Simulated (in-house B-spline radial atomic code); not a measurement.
Ionisation energies along the 59-electron series, configuration 1s2 2s2 2p6 3s2 3p6 3d10 4s2 4p6 4d10 4f5/2(6) 4f7/2(7), as differences of self-consistent energies. Dirac energy differences include first-order Breit, QED and recoil terms. NIST's values go from ground level to ground level; the uncertainty of those that are theory runs from under 0.1 % in few-electron ions to several per cent in heavy many-electron ones. Computed with a radial B-spline atomic code at the basis-set limit: Dirac-Hartree-Fock, jj configuration that fills j = l - 1/2 first, finite nuclei.

A number in brackets counts the electrons of a j subshell.

```csv
ion,configuration after,ionisation energy (eV),IE/(q+1)² (eV),-ε less Coulomb ΔSCF (eV),Breit and QED recoil part (eV),tabulated value (eV),tabulated kind,computed minus tabulated (eV)
Hg21+,[Kr] 4d10 4f5/2(6) 4f7/2(6),616.2,1.2732,3.9332,0.092178,590,tabulated theory,26.2
Tl22+,[Kr] 4d10 4f5/2(6) 4f7/2(6),?,?,?,?,?,tabulated theory,?
Pb23+,[Kr] 4d10 4f5/2(6) 4f7/2(6),721.6,1.2527,3.9398,0.076932,690,tabulated theory,31.6
Bi24+,[Kr] 4d10 4f5/2(6) 4f7/2(6),776.9,1.243,3.9435,0.066976,750,tabulated theory,26.9
Po25+,[Kr] 4d10 4f5/2(6) 4f7/2(6),834.0,1.2337,3.9472,0.055405,800,tabulated theory,34.0
At26+,[Kr] 4d10 4f5/2(6) 4f7/2(6),892.8,1.2247,3.951,0.042199,860,tabulated theory,32.8
Rn27+,[Kr] 4d10 4f5/2(6) 4f7/2(6),953.4,1.2161,3.9547,0.027295,920,tabulated theory,33.4
Fr28+,[Kr] 4d10 4f5/2(6) 4f7/2(6),?,?,?,?,?,tabulated theory,?
Ra29+,[Kr] 4d10 4f5/2(6) 4f7/2(6),1079.9,1.1998,3.962,-0.0076885,1040,tabulated theory,39.9
Ac30+,[Kr] 4d10 4f5/2(6) 4f7/2(6),1145.7,1.1922,3.9655,-0.027847,1100,tabulated theory,45.7
Th31+,[Kr] 4d10 4f5/2(6) 4f7/2(6),1213.2,1.1848,3.9688,-0.049877,1160,tabulated theory,53.2
Pa32+,[Kr] 4d10 4f5/2(6) 4f7/2(6),1282.5,1.1777,3.972,-0.073749,1220,tabulated theory,62.5
U33+,[Kr] 4d10 4f5/2(6) 4f7/2(6),1353.5,1.1708,3.975,-0.099598,1290,tabulated theory,63.5
Np34+,[Kr] 4d10 4f5/2(6) 4f7/2(6),?,?,?,?,?,tabulated theory,?
Pu35+,[Kr] 4d10 4f5/2(6) 4f7/2(6),1500.6,1.1579,3.9805,-0.15718,1420,tabulated theory,80.6
Am36+,[Kr] 4d10 4f5/2(6) 4f7/2(6),1576.8,1.1518,3.983,-0.18902,1490,tabulated theory,86.8
Cm37+,[Kr] 4d10 4f5/2(6) 4f7/2(6),1654.6,1.1458,3.9853,-0.22292,1560,tabulated theory,94.6
Bk38+,[Kr] 4d10 4f5/2(6) 4f7/2(6),1734.1,1.1401,3.9875,-0.25899,1630,tabulated theory,104.1
```

Q: Fill in the row of Tl22+.

A: ionisation energy (eV): 668.0; IE/(q+1)² (eV): 1.2628; -ε less Coulomb ΔSCF (eV): 3.9364; Breit and QED recoil part (eV): 0.085323; tabulated value (eV): 640; computed minus tabulated (eV): 28.0.

Q: Fill in the row of Fr28+.

A: ionisation energy (eV): 1015.8; IE/(q+1)² (eV): 1.2078; -ε less Coulomb ΔSCF (eV): 3.9584; Breit and QED recoil part (eV): 0.010684; tabulated value (eV): 980; computed minus tabulated (eV): 35.8.

Q: Fill in the row of Np34+.

A: ionisation energy (eV): 1426.2; IE/(q+1)² (eV): 1.1642; -ε less Coulomb ΔSCF (eV): 3.9778; Breit and QED recoil part (eV): -0.12735; tabulated value (eV): 1360; computed minus tabulated (eV): 66.2.

Time and hardware: 36 timed runs behind this needed 0.57 to 3 s of wall time each (median 0.91 s), on one thread (processor not recorded).
